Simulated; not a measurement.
At2+, configuration [Xe] 4f14 5d10 6s1.5 6p3 5f0.5 (fractional occupations, a model configuration).

All-electron calculation, Dirac Kohn-Sham, LDA (Slater exchange, Perdew-Wang correlation), spin-unpolarised, spherical densities, point nucleus; open shells are shared between the two j in proportion to 2j + 1. Program: a radial shooting solver on a logarithmic mesh with Libxc functionals.

Energy parts (Ry):
part                        energy
total                  -45827.7754
kinetic                 54114.3442
electron-nucleus      -116520.8148
Hartree                 17384.3187
exchange-correlation     -805.6236

Orbitals (lengths in bohr, moments of r in powers of bohr):
orbital      occ.  eigenvalue (Ry)   <1/r>
1s1/2           2        -7034.324   107.3
2s1/2           2        -1275.430   26.70
2p1/2           2        -1226.738   26.63
2p3/2           4        -1035.784   20.80
3s1/2           2        -312.3100   9.771
3p1/2           2        -290.2511   9.678
3p3/2           4        -247.2107   8.145
3d3/2           4        -211.2582   8.049
3d5/2           6        -202.2036   7.717
4s1/2           2        -74.70111   4.166
4p1/2           2        -65.03271   4.056
4p3/2           4        -54.26445   3.524
4d3/2           4        -38.58460   3.334
4d5/2           6        -36.57691   3.217
4f5/2           6        -16.11984   2.906
4f7/2           8        -15.64209   2.862
5s1/2           2        -15.25209   1.776
5p1/2           2        -11.78631   1.658
5p3/2           4         -9.57110   1.462
5d3/2           4         -4.64233   1.203
5d5/2           6         -4.34963   1.160
5f5/2    0.214286         -0.49182  0.3607
5f7/2    0.285714         -0.48740  0.3527
6s1/2         1.5         -2.87734  0.6967
6p1/2           1         -2.03175  0.5993
6p3/2           2         -1.73817  0.5318
6d3/2           0         -0.83253  0.3558
6d5/2           0         -0.80920  0.3460
7s1/2           0         -0.88663  0.2982

The highest occupied level is 5f7/2 at -6.631 eV. The configuration is held as typed, so some empty levels lie below it. Summed over all electrons, <r^2> = 60.40 bohr^2, which gives a Langevin (diamagnetic) susceptibility term of -47.8 x 10^-6 cm^3/mol. The density falls to 0.001 e/bohr^3 at r = 4.21 bohr.

Cost: the calculation behind this needed 0.3 s of wall time on one thread (processor not recorded).
